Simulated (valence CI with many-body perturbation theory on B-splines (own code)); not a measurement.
Rf90+: calculated level list

Computed by configuration interaction combined with many-body perturbation theory (CI+MBPT): four valence electrons over a frozen Dirac-Fock core [Ne], a basis of 9 s, 9 p, 8 d, 6 f, 3 g, 1 h functions for each j, with the one-electron correlation potential Σ1 (screened to all orders), the two-electron term Σ2, the three-electron term Σ3, Breit, model QED; selected single and double excitations, second order for the rest, scaled by the run's own slope (own B-spline code, finite nucleus).

The last digits are not significant, and no measured levels were compared; by estimate large intervals hold to a few tenths of a per cent, small ones and those within an open d or f shell to about a per cent.

Levels 1 to 45 of 46, with energies above the lowest level, (3s^2 3p1/2^2) J=0. "Leading %" is the weight of the configuration and term that name the level; weights of strongly mixed levels are sums over their largest components and can fall short, so below about 35 % the name and the second component can differ from the true leading terms, or belong to a minority configuration. In the jj column 3d3/2^4 stands for four electrons in 3d with j = 3/2. Lifetimes count E1, E2, E3, M1 and M2 decay at the calculated energies, and are blank where another channel may lead or the interval is too uncertain; long ones can be off by a factor of two.

```tsv
No.	Configuration	Term	J	E (eV)	Leading %	g	Leading jj	Lifetime
1	3s²3p²	³P	0	0.0	67		3s^2 3p1/2^2 (100 %)	
2	3s²3p²	³P	1	1966.6	100	1.475	3s^2 3p1/2 3p3/2 (100 %)	23.7 ps
3	3s²3p²	¹D	2	1979.1	66	1.137	3s^2 3p1/2 3p3/2 (100 %)	255 ps
4	3s3p³	³P°	2	2268.9	48	1.459	3s 3p1/2^2 3p3/2 (96 %)	13.4 ps
5	3s3p³	¹P°	1	2301.0	22	1.022	3s 3p1/2^2 3p3/2 (68 %)	108 fs
6	3s²3p3d	³F°	2	2306.0	73	0.753	3s^2 3p1/2 3d3/2 (97 %)	34.0 ps
7	3s²3p3d	³D°	1	2390.4	35	0.912	3s^2 3p1/2 3d3/2 (68 %)	7.25 fs
8	3s3p²3d	³D	1	2616.3	48	0.460	3s 3p1/2^2 3d3/2 (100 %)	7.16 ps
9	3s3p²3d	³D	2	2628.7	30	1.081	3s 3p1/2^2 3d3/2 (100 %)	6.81 ps
10	3s²3p3d	³P°	2	2726.5	48	1.265	3s^2 3p1/2 3d5/2 (99 %)	464 fs
11	3s²3p3d	³F°	3	2730.7	46	1.083	3s^2 3p1/2 3d5/2 (100 %)	564 fs
12	3s3p²3d	³D	3	3029.8	39	1.311	3s 3p1/2^2 3d5/2 (100 %)	550 fs
13	3s3p²3d	³D	2	3053.1	26	1.031	3s 3p1/2^2 3d5/2 (100 %)	518 fs
14	3s²3p²	³P	2	3960.1	66	1.302	3s^2 3p3/2^2 (99 %)	5.74 ps
15	3s²3p²	¹S	0	3991.4	66		3s^2 3p3/2^2 (99 %)	7.17 ps
16	3s3p³	³D°	2	4216.0	50	1.494	3s 3p1/2 3p3/2^2 (94 %)	79.9 fs
17	3s3p³	³D°	3	4247.1	94	1.290	3s 3p1/2 3p3/2^2 (94 %)	117 fs
18	3s3p³	³P°	0	4257.7	76		3s 3p1/2 3p3/2^2 (76 %)	85.1 fs
19	3s3p³	¹D°	2	4276.0	44	1.104	3s 3p1/2 3p3/2^2 (58 %)	39.4 fs
20	3s3p³	³P°	1	4281.6	22	1.218	3s 3p1/2 3p3/2^2 (65 %)	60.0 fs
21	3s3p³	³P°	1	4306.9	35	1.305	3s 3p1/2 3p3/2^2 (99 %)	11.3 fs
22	3s²3p3d	³F°	3	4333.2	49	1.054	3s^2 3p3/2 3d3/2 (95 %)	17.1 fs
23	3s²3p3d	³P°	0	4352.8	76		3s^2 3p3/2 3d3/2 (76 %)	10.4 fs
24	3s²3p3d	³P°	1	4353.3	35	1.130	3s^2 3p3/2 3d3/2 (65 %)	7.87 fs
25	3s3p³	¹D°	2	4356.7	33	1.039	3s^2 3p3/2 3d3/2 (52 %)	6.54 fs
26	3s3p²3d	⁵F	2	4539.1	36	1.070	3s 3p1/2 3p3/2 3d3/2 (89 %)	443 fs
27	3s3p²3d	⁵D	0	4546.4	77		3s 3p1/2 3p3/2 3d3/2 (97 %)	2.14 ps
28	3s3p²3d	⁵D	1	4549.4	47	1.076	3s 3p1/2 3p3/2 3d3/2 (100 %)	567 fs
29	3s3p²3d	⁵F	3	4558.4	39	1.093	3s 3p1/2 3p3/2 3d3/2 (99 %)	492 fs
30	3s3p²3d	³G	4	4585.6	33	1.113	3s 3p1/2 3p3/2 3d3/2 (99 %)	5.00 ps
31	3p⁴	³P	2	4588.3	32	1.250	3s 3p1/2 3p3/2 3d3/2 (50 %)	55.5 fs
32	3s3p²3d	³F	2	4603.9	48	0.899	3s 3p1/2 3p3/2 3d3/2 (82 %)	36.5 fs
33	3p⁴	¹S	0	4613.3	35		3p1/2^2 3p3/2^2 (54 %)	48.9 fs
34	3s3p²3d	³D	3	4620.6	26	1.101	3s 3p1/2 3p3/2 3d3/2 (100 %)	15.0 fs
35	3s3p²3d	³P	1	4629.1	23	1.320	3s 3p1/2 3p3/2 3d3/2 (99 %)	14.1 fs
36	3s3p²3d	³G	3	4632.0	29	1.045	3s 3p1/2 3p3/2 3d3/2 (99 %)	14.2 fs
37	3s3p²3d	³D	1	4634.0	43	1.050	3s 3p1/2 3p3/2 3d3/2 (100 %)	13.3 fs
38	3s3p²3d	³D	2	4642.0	17	1.224	3s 3p1/2 3p3/2 3d3/2 (80 %)	9.53 fs
39	3s²3d²	³F	2	4673.1	22	0.979	3s 3p1/2 3p3/2 3d3/2 (48 %)	7.23 fs
40	3s3p²3d	³D	1	4680.9	35	0.993	3s 3p1/2 3p3/2 3d3/2 (99 %)	6.97 fs
41	3s²3p3d	³F°	4	4684.7	99	1.222	3s^2 3p3/2 3d5/2 (99 %)	14.5 ps
42	3s²3d²	³P	0	4686.4	25		3s^2 3d3/2^2 (38 %)	8.88 fs
43	3s²3p3d	¹D°	2	4701.8	45	1.193	3s^2 3p3/2 3d5/2 (99 %)	633 fs
44	3s²3p3d	³D°	3	4730.1	68	1.203	3s^2 3p3/2 3d5/2 (98 %)	278 fs
45	3s²3d²	³F	2	4733.4	32	0.891	3s 3p1/2 3p3/2 3d3/2 (48 %)	4.82 fs
```

The ionisation energy to 3s²3p ²P°1/2 of the next ion comes out as 15754 eV (NIST: 15800 ± 300 eV (theoretical)). All 46 levels together are meant to be complete up to 4771.8 eV.

The calculation behind this took 32 s (wall time) on one thread of Arm Neoverse V1. The host was shared with other jobs.
